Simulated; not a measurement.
Energy difference R1 → P1 + P2, each structure at its B3LYP-D3(BJ)/def2-TZVP stationary point, reached from a drawn start (curvature not checked).
R1, F4Re (SMILES [F][Re]([F])([F])[F]) (charge 0, multiplicity 4, Z-matrix in Å and degrees):
```
Re
F 1 1.8730
F 1 1.8730 2 124.16
F 1 1.8730 2 124.15 3 -106.32
F 1 1.8730 2 82.94 4 -126.85
```
P1, F3Re (SMILES [F][Re]([F])[F]) (charge 0, multiplicity 5):
```xyz
4

Re    -0.1090     0.1962    -0.0003
F      1.6853    -0.4010    -0.0066
F     -1.0276     1.8479    -0.0032
F     -0.5486    -1.6430     0.0102
```
P2: F atom, charge 0, multiplicity 2.

P less R. No zero-point or thermal terms; open shells are unrestricted; no spin–orbit coupling. The spin states of the d-block species are the ones drawn and need not be the lowest.

Correlated levels freeze the cores.

The values were computed with an electronic-structure code (Gaussian orbitals). No computed number here is a measurement. Elements past Kr take the def2 small-core potentials, without spin–orbit coupling.

Problem. One of these levels gives 4.866 eV for the reaction energy. Name it.
(A) PBE/def2-TZVPP
(B) HF/def2-TZVPP
(C) CCSD(T)/def2-SVP

Solution. A, PBE/def2-TZVPP. The others give 1.972 (HF/def2-TZVPP), 3.815 (CCSD(T)/def2-SVP)

The program is a first-principles code.
